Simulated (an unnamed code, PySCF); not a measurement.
Related reaction energies, level by level

Each structure is a pair of molecules in contact, so the reaction energies include the change in binding between the two and aren't those of separate molecules. Each stands at its B3LYP-D3(BJ)/def2-TZVP stationary point, reached from a drawn start.

(1), FGeH7OSi (SMILES F.[SiH3][O][GeH3]) (charge 0, multiplicity 1):
```xyz
11

Si     1.626    -0.102    -0.160
O      0.026     0.049     0.244
Ge    -1.469    -0.097    -0.771
H      1.983     0.902    -1.190
H      2.411     0.117     1.069
H      1.883    -1.455    -0.707
H     -1.472    -1.515    -1.360
H     -2.619     0.152     0.204
H     -1.367     0.971    -1.870
F     -0.647     0.586     2.709
H     -0.354     0.392     1.830
```

(2), FGeH7OSi (SMILES O[SiH3].[F][GeH3]) (charge 0, multiplicity 1):
```csv
atom,x (Å),y (Å),z (Å)
F,-0.2859,-0.7990,-1.7244
Ge,-1.8895,-0.2049,-1.2515
H,-2.8687,-1.0741,-2.0485
H,-1.9159,1.2693,-1.6607
H,-1.9745,-0.4274,0.2602
Si,1.6043,0.1872,1.4472
O,1.1803,0.8132,-0.0160
H,2.8255,-0.6521,1.3644
H,0.5162,-0.6488,2.0185
H,1.8532,1.3399,2.3373
H,0.9551,0.1967,-0.7264
```

(3), FGeH7OSi (SMILES F[SiH3].[OH][GeH3]) (charge 0, multiplicity 1):
```xyz
11

Si    -1.5582     0.8500     1.1688
F     -0.7660     1.9564     0.2946
H     -2.8692     1.4498     1.4996
H     -1.7520    -0.3575     0.3454
H     -0.7955     0.5698     2.3967
O      1.2614    -0.0327     0.2276
Ge     1.3190    -1.1105    -1.2089
H      1.1571     0.8960    -0.0084
H      1.3924    -2.5196    -0.6118
H      0.0438    -0.9176    -2.0522
H      2.5671    -0.7843    -2.0513
```

| step | quantity | PBE/def2-TZVPPD (eV) | r2SCAN/def2-TZVPPD (eV) | B3LYP-D3(BJ)/def2-TZVPPD (eV) | PBE0/def2-TZVPPD (eV) | wB97M-V/def2-TZVPPD (eV) | CCSD(T)/def2-TZVPPD (eV) |
|---|---|---|---|---|---|---|---|
| (1) → (2) | reaction energy | -0.090 | -0.102 | -0.069 | -0.071 | -0.085 | -0.057 |
| (1) → (3) | reaction energy | -0.067 | -0.100 | -0.058 | -0.058 | -0.088 | -0.056 |
| (2) → (3) | reaction energy | 0.022 | 0.002 | 0.011 | 0.013 | -0.003 | 0.001 |

Right side less left side. No zero-point or thermal terms; no spin–orbit coupling. One arrangement of each flexible species, with no search for the lowest. No counterpoise correction.

Cores are frozen in the correlated methods. In cc and def2 sets filled d and f shells under p-block atoms count as core.

Codes used: unnamed code (Gaussian orbitals); PySCF for the D3/D4 terms. Each number belongs to the level named beside it.

At CCSD(T)/def2-TZVPPD the steps run from -0.057 ((1) → (2)) to 0.001 eV ((2) → (3)); 2 of 3 are downhill as written. (1) → (2) and (1) → (3) differ by only 0.001 eV there, too little to settle their order in this basis without counterpoise correction. All levels make both of them downhill. Counted from CCSD(T)/def2-TZVPPD, which is the highest level that all steps share and no exact value, the absolute differences over these 3 steps have mean and median 0.022 and 0.022 (PBE/def2-TZVPPD), 0.030 and 0.044 (r2SCAN/def2-TZVPPD), 0.008 and 0.010 (B3LYP-D3(BJ)/def2-TZVPPD), 0.009 and 0.012 (PBE0/def2-TZVPPD), 0.021 and 0.028 (wB97M-V/def2-TZVPPD) eV; B3LYP-D3(BJ)/def2-TZVPPD and PBE0/def2-TZVPPD have the smallest means, too close to each other to rank. Among the three steps, PBE/def2-TZVPPD's own largest difference is at (1) → (2), -0.032 eV; r2SCAN/def2-TZVPPD differs by more there.

The steps were written down ahead of the runs, not picked by their results: 3 of 3 stand here.

The unnamed code is a program for electronic structure.
